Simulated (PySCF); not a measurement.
Fill in the blanks.

Compound: Zr(1,3-C5H3Me2)Cl3, C₇H₉Cl₃Zr (singlet state).
Z-matrix (Å and degrees, PBE0-D3(BJ)/def2-SVP geometry), rows numbered from 1:
```
Zr
C   1  3.4958
C   2  1.4939  1   37.96
C   3  1.4206  1   72.89  2  -122.86
C   4  1.4217  1   73.57  3   116.41
C   5  1.4942  1  119.63  4  -122.91
C   5  1.4201  1   72.87  4   114.16
C   7  1.4168  1   73.44  5   115.52
H   2  1.0986  3  111.30  1    59.24
H   2  1.1020  3  110.14  1   179.03
H   2  1.0993  3  111.45  1   -61.64
H   4  1.0897  1  118.27  3  -121.95
H   6  1.1021  5  110.22  1  -179.14
H   6  1.0988  5  111.31  1   -59.47
H   6  1.0992  5  111.36  1    61.44
H   7  1.0895  1  117.63  5  -121.93
H   8  1.0898  1  117.53  3   122.04
Cl  1  2.3622  3   90.63  4  -162.72
Cl  1  2.3608  3  140.89  4    79.40
Cl  1  2.3615  3  103.38  4   -55.99
```

```json
{"property": "rotational constants A, B, C", "level": "PBE0-D3(BJ)/def2-SVP", "value": "?"}
{"property": "dipole moment", "level": "B3LYP/def2-SVPD", "value": "4.83 D"}
{"property": "HOMO energy", "level": "B3LYP/def2-SVPD", "value": "-7.32 eV"}
{"property": "LUMO energy", "level": "B3LYP/def2-SVPD", "value": "-2.19 eV"}
{"property": "lowest singlet excitation", "level": "TDDFT B3LYP/def2-SVPD", "value": "4.12 eV (301 nm, f = 0.005)"}
{"property": "strongest line among the 10 lowest singlet transitions", "level": "TDDFT B3LYP/def2-SVPD", "value": "S5 at 4.47 eV (278 nm, f = 0.043)"}
{"property": "lowest triplet excitation (Tamm–Dancoff)", "level": "TDA B3LYP/def2-SVPD", "value": "3.79 eV"}
{"property": "static isotropic polarisability", "level": "B3LYP/def2-SVPD", "value": "158.2 au"}
{"property": "13C chemical shifts (computed TMS as zero) by class", "level": "GIAO KT2/pcSseg-1 (def2-TZVP on Zr)", "value": "?"}
{"property": "1H chemical shifts (computed TMS as zero) by class", "level": "GIAO KT2/pcSseg-1 (def2-TZVP on Zr)", "value": "?"}
```

Electronic properties: PySCF, gas phase, density fitting. Geometry: PBE0-D3(BJ)/def2-SVP; no solvent or vibrations. Atoms past krypton carry effective core potentials; spin–orbit coupling is left out. Atoms bound to Zr lack the heavy atom's spin–orbit term in their shielding, so their NMR values are less reliable. NMR classes are plain means over equivalent atoms (diastereotopic ones count apart unless rotation or inversion swaps them), as if these changed places fast; in this geometry the members of some classes differ.

(1) Give the rotational constants A, B, C.

(2) The 13C chemical shifts (computed TMS as zero) by class?

(3) Give the 1H chemical shifts (computed TMS as zero) by class.

Results:

(1) 0.619, 0.612, 0.498 GHz.

(2) 126.5 (C3/C5), 112.4 (C4), 112.3 (C7/C8), 18.3 (C2/C6) ppm.

(3) 6.22 (H16/H17), 6.12 (H12), 2.31 (H9/H10/H11/H13/H14/H15) ppm.

The vertical singlet–triplet gap S1 − T1 is 0.33 eV (TDDFT singlet less Tamm–Dancoff triplet). The polarisability is 23.45 Å³ as a volume (1 au = 0.148185 Å³). The principal polarisabilities are 147.2, 156.5 and 170.9 au; their mean is the isotropic value. With B = h/(8π²I), that is 505.379 GHz u Å² over I, the principal moments of inertia are 815.8, 826.0 and 1015.2 u Å² (most abundant isotopes). The rotational constants are those of a nearly oblate symmetric top.

For the TDDFT job (B3LYP/def2-SVPD), on an Arm Neoverse N1 with one thread, shared host with 64 logical CPUs at a one-minute load of 60, this took 5.4 min of wall time (with the writing of density and orbital grids) and 1.6 GiB of memory at its peak.
